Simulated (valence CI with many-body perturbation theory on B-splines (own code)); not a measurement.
Values are calculated unless marked as measured or tabulated.
**Pa LXXXV: what each term of the Hamiltonian does**

Method: configuration interaction combined with many-body perturbation theory (CI+MBPT): five valence electrons over a frozen Dirac-Fock core [He], radial functions for each j: 9 s, 9 p, 8 d, 6 f, 3 g, 1 h, with the one-electron correlation potential Σ1 (screened to all orders), the two-electron term Σ2, the three-electron term Σ3, Breit, model QED; selected single and double excitations, second order for the rest (own B-spline code, finite nucleus).

The last digits are not significant, and no measured levels were compared; by estimate large intervals hold to a few tenths of a per cent, small ones and those within an open d or f shell to about a per cent. Among the levels kept, up to 1300 cm⁻¹ of a level comes from second order outside the variational space, and about a tenth of that is noise between levels of different J, which matters for small intervals.

Each rung adds one term. CI alone is the Dirac-Coulomb CI over the frozen core; QED comes last and gives the full result, which names the levels. Energies are above (2s^2 2p1/2^2 2p3/2) J=3/2 on the same rung, in × 10³ cm⁻¹.

Levels are named by their leading jj configuration (3d3/2^4 stands for four electrons in 3d with j = 3/2), which in mixed levels can hold well under half, so a name can repeat and another be missing. Letters in brackets count levels of one name in rising energy.

| Level | CI alone | + Σ1 | + Σ2 | + Σ3 | + Breit | Full |
| --- | --- | --- | --- | --- | --- | --- |
| (2s^2 2p1/2 2p3/2^2) J=3/2 | 30486 | 30490 | 30490 | 30489 | 30110 | 30129 |
| (2s^2 2p1/2 2p3/2^2) J=5/2 | 30814 | 30817 | 30818 | 30817 | 30281 | 30300 |
| (2s^2 2p1/2 2p3/2^2) J=1/2 | 31230 | 31233 | 31235 | 31233 | 30898 | 30917 |
| (2s 2p1/2^2 2p3/2^2) J=5/2 | 34554 | 34553 | 34550 | 34548 | 34369 | 34082 |
| (2s 2p1/2^2 2p3/2^2) J=1/2 | 35549 | 35549 | 35546 | 35543 | 35531 | 35243 |
| (2s 2p1/2^2 2p3/2^2) J=3/2 | 35660 | 35659 | 35654 | 35651 | 35542 | 35254 |
| (2s^2 2p3/2^3) J=3/2 | 61858 | 61864 | 61866 | 61864 | 61122 | 61158 |
| (2s 2p1/2 2p3/2^3) J=3/2 [a] | 65274 | 65277 | 65276 | 65274 | 64815 | 64546 |
| (2s 2p1/2 2p3/2^3) J=5/2 | 65799 | 65802 | 65800 | 65797 | 65167 | 64898 |
| (2s 2p1/2 2p3/2^3) J=1/2 | 66412 | 66415 | 66412 | 66409 | 65957 | 65687 |
| (2s 2p1/2 2p3/2^3) J=3/2 [b] | 66530 | 66533 | 66530 | 66526 | 65988 | 65719 |
| (2p1/2^2 2p3/2^3) J=3/2 | 70851 | 70850 | 70842 | 70837 | 70653 | 70080 |
| (2s 2p3/2^4) J=1/2 | 97124 | 97130 | 97129 | 97126 | 96331 | 96080 |
| (2p1/2 2p3/2^4) J=1/2 | 101691 | 101693 | 101688 | 101684 | 101119 | 100560 |
| (2s^2 2p1/2^2 3s) J=1/2 | 106687 | 106689 | 106691 | 106689 | 106577 | 106621 |
| (2s^2 2p1/2^2 3p1/2) J=1/2 | 107889 | 107890 | 107892 | 107890 | 107869 | 107823 |
| (2s^2 2p1/2^2 3p3/2) J=3/2 | 117020 | 117022 | 117023 | 117021 | 116882 | 116843 |
| (2s^2 2p1/2^2 3d3/2) J=3/2 | 117959 | 117961 | 117962 | 117961 | 117820 | 117766 |
| (2s^2 2p1/2^2 3d5/2) J=5/2 | 120220 | 120223 | 120224 | 120222 | 120027 | 119978 |

Problem. How does the ionisation energy move along the ladder, and which term matters most?

Solution. CI alone 26001, + Σ1 26001, + Σ2 26002, + Σ3 26002, + Breit 25976, + QED 25970 eV. The largest step is Breit, -25 eV. NIST lists 25970 ± 200 eV (theoretical).

Run time: the run behind this took 2.8 min of wall time on one thread of Arm Neoverse V1. The host was shared with other jobs.
